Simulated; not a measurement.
**Which is lower?**

The two ends of one reaction step of CH$_{5}$BBrN, singlet (PBE0-D4/def2-TZVP).

A:

B1  (-1.318, -0.390, 1.012)
Br2  (0.730, -2.443, -1.486)
N3  (-0.424, 0.263, 0.461)
C4  (0.559, 1.096, -0.105)
H5  (0.116, -1.474, -0.617)
H6  (-2.156, -1.033, 1.518)
H7  (0.503, 2.102, 0.321)
H8  (1.562, 0.703, 0.083)
H9  (0.428, 1.177, -1.187)
(Å)

B:

```
9
angstrom
B -0.7554 -1.0506 0.2919
Br -0.9405 -2.9114 -0.2021
N 0.2269 -0.2861 -0.2998
C 0.4865 1.1110 -0.0348
H 0.8362 -0.7096 -0.9835
H -1.5013 -0.6016 1.1042
H -0.2202 1.4711 0.7122
H 1.4991 1.2613 0.3502
H 0.3687 1.7158 -0.9383
```

Program: an electronic-structure code. Basis: def2-TZVPP. Cores are frozen in the correlated methods. Filled d shells of the heavier atoms are correlated. The def2 sets are not built for correlating such inner shells, so the correlated values are less sure here. B3LYP uses VWN-RPA correlation.

(1) Which structure is lower at CCSD(T), and by how much? (Judge from chemistry; the value comes from the calculation.)

T1 diagnostic: at most 0.011.

## Answers

(1) Computed: B, by 2.037 eV (electronic energy, against the other). By their contacts, A is a complex of CH₄BN ([BH][N][CH3]) + HBr and B is CH₅BBrN ([CH3][NH][BH][Br]).

All methods give the same order:

| method | E(B) − E(A) (eV) |
| --- | --- |
| SPW92 | -2.169 |
| PBE-D4 | -2.002 |
| BLYP-D4 | -1.784 |
| r2SCAN-D4 | -2.096 |
| B97M-V | -2.062 |
| PBE0-D4 | -2.165 |
| B3LYP-D4 | -1.943 |
| r2SCAN0-D4 | -2.210 |
| BHLYP-D4 | -2.127 |
| CAM-B3LYP-D4 | -2.021 |
| wB97X-V | -2.152 |
| wB97M-V | -2.074 |
| B2PLYP | -1.968 |
| PBE-QIDH | -2.217 |
| RPA on PBE | -2.020 |
| HF | -2.184 |
| MP2 | -2.019 |
| CCSD | -2.077 |
| CCSD(T) | -2.037 |

Labels in which every atom is bracketed show which atoms are joined, not bond orders.

For scale, one of the runs: CCSD(T)/def2-TZVPP, 211 basis functions, launched by `dft run in.yaml --threads 4 --pin off --events-out ev --progress --plain --max-ram 9574MiB`. Hardware: 4 CPU threads of an Arm Neoverse V1, shared host. Wall time 110 s; peak host memory 3.1 GiB.
